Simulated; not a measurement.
Reactions of `CCC1C=CCC1`.

Calculated with an electronic-structure code (gas phase, PBE0-D4/def2-TZVP geometries, no zero-point term in ΔE). CBS: MP2 limit from def2 TZ/QZ plus the TZ coupled-cluster correction, frozen cores. This one scheme is used for every species. Functionals use def2-TZVPP. For Se outer-core shells are correlated without core-valence functions, which leaves a few kJ/mol of doubt a bond. Scalar relativity is left out up to krypton. Each species was taken in one conformer, which may not be the lowest.

| reaction | CCSD(T)/CBS(def2) (eV) |
| --- | --- |
| `CCC1C=CCC1` + `OC1(F)C=C1` → `COC1(F)C=C1` + `CC1C=CCC1` | 0.48 |
| `CCC1C=CCC1` + `[CH3][AlH][OH]` → `C[CH2][Al]([CH3])[OH]` + `C1=CCCC1` | -0.18 |
| `CCC1C=CCC1` + `N=CO` → `COC=N` + `CC1C=CCC1` | ? |
| `CCC1C=CCC1` + `B[SeH]` → `B[Se]CC` + `C1=CCCC1` | 0.03 |

Problem. Fill in the missing values. (An estimate is asked.)

Solution. Computed: `CCC1C=CCC1` + `N=CO` → `COC=N` + `CC1C=CCC1`: +0.47 eV.

Largest T1 diagnostic: 0.014, for `N=CO`.

Wall-clock times of runs on species here: PBE0-D4/def2-TZVP vibrational analysis (8 runs), 23 s to 2.7 min each. They ran on 2 to 4 threads of various AMD EPYC and Arm Neoverse processors (where recorded), plus one NVIDIA H100 GPU for one of the runs. Some shared hosts and GPUs; development build.
